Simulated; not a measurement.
Results of a calculation; reference values are marked as such.
La, 57 electrons, occupied as [Kr] 4d10 5s2 5p5.5 5d1 6s2 6p0.5 (fractional occupations, a model configuration).

Level of theory: non-relativistic Kohn-Sham, exchange-only LDA, spin-unpolarised, spherical densities, point nucleus; relativity is left out, which matters for an element this heavy (a radial shooting solver on a logarithmic mesh with Libxc functionals).

Energy parts (hartree):
| part | energy |
|---|---|
| total | -8211.7032 |
| kinetic | 8211.7032 |
| electron-nucleus | -19445.1304 |
| Hartree | 3206.7574 |
| exchange | -185.0334 |

Orbitals (lengths in bohr, moments of r in powers of bohr):
\begin{tabular}{lrrr}
orbital & occ. & eigenvalue (hartree) & <1/r> \\ \hline
1s & 2 & -1355.634 & 56.42 \\
2s & 2 & -209.8621 & 13.01 \\
2p & 6 & -198.3547 & 13.04 \\
3s & 2 & -44.89845 & 4.808 \\
3p & 6 & -39.93751 & 4.742 \\
3d & 10 & -30.66737 & 4.624 \\
4s & 2 & -9.05031 & 2.030 \\
4p & 6 & -7.21771 & 1.937 \\
4d & 10 & -4.00850 & 1.729 \\
5s & 2 & -1.36745 & 0.8165 \\
5p & 5.5 & -0.86207 & 0.7241 \\
5d & 1 & -0.15882 & 0.4835 \\
6s & 2 & -0.12823 & 0.2848 \\
6p & 0.5 & -0.04693 & 0.2144 \\
\end{tabular}

The highest occupied level is 6p at -1.277 eV. The density falls to 0.001 e/bohr^3 at r = 5.69 bohr.

Timing: the run behind this took 0.09 s on one thread (processor not recorded).
